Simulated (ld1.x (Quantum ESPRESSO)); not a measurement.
# carbon (C): RRKJ pseudisation with LDA (PZ), non-relativistic reference atom.

ld1.x (Quantum ESPRESSO) 7.5 input, shortened:

```
&input
   title='C', zed=6., rel=0, dft='PZ', iswitch=3,
   config='[He] 2s2 2p0 3d-2'
 /
 &inputp
   pseudotype=2, tm=.false., rho0=0.001, lloc=0,
   nlcc=.false.
 /
3
2P  2  1   0.00   0.00  1.72  1.72  0.0
3D  3  2  -2.00   0.10  1.00  1.00  0.0
1S  1  0   2.00   0.00  0.30  0.30  0.0
 &test
   configts(1)='1s2 2s2 2p0'
 /
```

Occupied shells without a wave of their own: 2s. They enter only through the test configuration that unscreens the potential.

All-electron outer shells of the reference configuration (LDA (PZ), non-relativistic, ld1.x):

| shell | level (eV) | outermost node (bohr) | outermost maximum (bohr) |
| --- | --- | --- | --- |
| 1s | -305.85 | – | 0.18 |
| 2s | -40.15 | 0.38 | 1.13 |
| 2p | -31.85 | – | 1.01 |

Problem. Does the generator finish with these settings?

Solution. Yes, a potential is produced.

Problem. Tests: 1s2 2s2 2p2; 1s2 2s2 2p1; 1s2 2s1 2p0; 1s2 2s0 2p0; 1s2 2s0 2p4; 1s2 2s1 2p3; 1s2 2s2 2p2.3. Which has the largest error in its energy relative to the reference configuration, and how large is it?

Solution. 1s2 2s0 2p4, with +498 meV (all-electron minus pseudo) on -18.77 eV.

A Bessel basis up to 400 Ry misses an occupied level by 0.34 Ry, so cutoffs and ghosts were not judged.

The run behind this took 1 s of wall time on one thread (processor not recorded).
